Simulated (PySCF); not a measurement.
Isomers of C6H11FO2, one GFN2-xTB conformer each. Single-point energies are computed at PBE0/pcSseg-1 (PySCF, gas phase, no added dispersion term), electronic only.

**Question.** Rank them by PBE0/pcSseg-1 energy, lowest first (kcal/mol).
A. `[CH3:1][O:2][CH2:3][C:4]([CH3:5])([CH3:6])[C:7](=[O:8])[F:9]` with C1–O2–C3–C4 179°, O2–C3–C4–C5 -62°, C3–C4–C7–O8 -125°
B. `[CH3:1][CH2:2][C@@H:3]1[O:4][CH2:5][CH2:6][C@H:7]([F:8])[O:9]1` with C1–C2–C3–O4 -174°, C2–C3–O4–C5 -179°, C3–O4–C5–C6 57°, O4–C5–C6–C7 -53°, C5–C6–C7–F8 172°
C. `[CH3:1][CH2:2][C@@:3]([CH3:4])([O:5][CH3:6])[C:7](=[O:8])[F:9]` with C1–C2–C3–C4 177°, C2–C3–O5–C6 -175°, C2–C3–C7–O8 -119°
D. `[CH3:1][C:2]([CH3:3])([CH2:4][F:5])[CH2:6][O:7][CH:8]=[O:9]` with C1–C2–C4–F5 -178°, C1–C2–C6–O7 -57°, C2–C6–O7–C8 110°, C6–O7–C8–O9 0°

**Answer.** D (0.0), A (2.9), C (3.8), B (5.5).

As drawn, the lowest has a C=O bond, a C(=O)–O unit and a quaternary carbon, which the highest lacks. Neighbours under 2.5 kcal/mol apart (COCC(C)(C)C(=O)F and CC[C@@](C)(OC)C(=O)F; CC[C@@](C)(OC)C(=O)F and CC[C@@H]1OCC[C@H](F)O1) can change places with a better method, another conformer or zero-point energy. GFN2-xTB itself gives, in the same order: 4.1, 12.1, 13.4, 0.0. GFN2-xTB puts CC[C@@H]1OCC[C@H](F)O1 lowest instead; measured from each level's own lowest isomer, the values differ by up to 9.6 kcal/mol (CC[C@@](C)(OC)C(=O)F: 13.4 against 3.8).

**Question.** Which frontier levels, dipoles and rotational constants go with these structures?

**Answer.** 
```
                SMILES  HOMO (eV, PBE0/pcSseg-1)  LUMO (eV)  dipole (D)      A, B, C (MHz)
        CC(C)(CF)COC=O                     -8.35       0.14        1.60  2657, 1027, 901.4
      COCC(C)(C)C(=O)F                     -7.81      -0.42        3.12  2634, 1005, 921.5
  CC[C@@](C)(OC)C(=O)F                     -7.85      -0.46        2.68   1741, 1531, 1289
CC[C@@H]1OCC[C@H](F)O1                     -7.96       1.40        2.43  2447, 1271, 888.7
```

Cost: 4 timed runs behind this (PBE0/pcSseg-1 NMR shielding; inputs of 20 atoms) took 29 s to 1.7 min of wall time each, on one thread (processor not recorded).
